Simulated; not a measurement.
A CCSD(T) single point on C$_{2}$H$_{6}$BF$_{2}$N, SMILES `BCC(N)(F)F`.

```yaml
crystal:
  periodic: [false, false, false]
  atoms:
    - {symbol: B, position_ang: [0.268330, 0.319180, -1.875835]}
    - {symbol: C, position_ang: [0.322727, -0.364011, -0.475225]}
    - {symbol: C, position_ang: [-0.355956, 0.357141, 0.672875]}
    - {symbol: N, position_ang: [-0.329232, -0.233612, 1.965373]}
    - {symbol: F, position_ang: [-1.666360, 0.536347, 0.346878]}
    - {symbol: F, position_ang: [0.206439, 1.592216, 0.790521]}
    - {symbol: H, position_ang: [-0.278301, 1.364103, -2.054556]}
    - {symbol: H, position_ang: [0.796886, -0.232655, -2.797158]}
    - {symbol: H, position_ang: [-0.101894, -1.373180, -0.564649]}
    - {symbol: H, position_ang: [1.375740, -0.538263, -0.215284]}
    - {symbol: H, position_ang: [-0.784519, -1.136626, 1.954149]}
    - {symbol: H, position_ang: [0.623142, -0.345741, 2.286710]}
basis:
  gaussian: {orbitals: def2-TZVPP}
correlation: {method: ccsd_t}
```

```sh
$ dft run in.yaml --threads 4 --pin off --events-out ev --progress --plain --max-ram 10444MiB
```

The program prints (abridged):

```
Functional definition: HF
1650 factors; integrals over basis functions are off by at most 1.2e-3 eV
mean field evaluation 1: about -9720.1183 eV, gradient 4.6e1 eV
mean field evaluation 2: about -9720.3450 eV, gradient 4.6e1 eV
mean field evaluation 4: about -9724.8567 eV, gradient 4.3e0 eV
mean field evaluation 8: about -9724.9223 eV, gradient 2.7e-1 eV
mean field -9724.92259660 eV, -357.3843136358 hartree, gradient 3.3e-6 eV, S^2 0.000000; 0 other end points of the search recorded, 0 dependent functions left out
6 core orbitals not correlated: weight in the atoms' cores, before any rotation towards them, 1.000 or more for the frozen orbitals, at most 0.000 for the correlated occupied ones
reference -9724.92259660 eV, -357.3843136358 hartree; 18, 18 occupied and 246, 246 virtual orbitals, 1650 factors
second order -31.07219486 eV of doubles, -0.00000000 eV of singles
cycle   1  -31.27786688 eV  change   -2.1e-1 eV  update   1.1e-1
cycle   2  -31.94052550 eV  change   -6.6e-1 eV  update   3.1e-2
cycle   3  -32.08699950 eV  change   -1.5e-1 eV  update   1.5e-2
cycle   4  -32.07312484 eV  change    1.4e-2 eV  update   3.0e-3
cycle   5  -32.07133315 eV  change    1.8e-3 eV  update   1.3e-3
cycle   6  -32.07208721 eV  change   -7.5e-4 eV  update   4.1e-4
cycle   7  -32.07189044 eV  change    2.0e-4 eV  update   1.6e-4
cycle   8  -32.07177480 eV  change    1.2e-4 eV  update   4.9e-5
cycle   9  -32.07177940 eV  change   -4.6e-6 eV  update   1.8e-5
perturbative correction -1.11514500 eV, -0.0409808228 hartree
Total energy: -9758.10952100 eV, -358.6039106126 hartree
```

Hardware: 4 threads of an AMD EPYC 9R14 on a shared host. Wall time 3.5 min, peak host memory 7.9 GiB.

The correlation energy is -33.187 eV, 3.4 % of it from (T); the T1 diagnostic reads 0.0110.
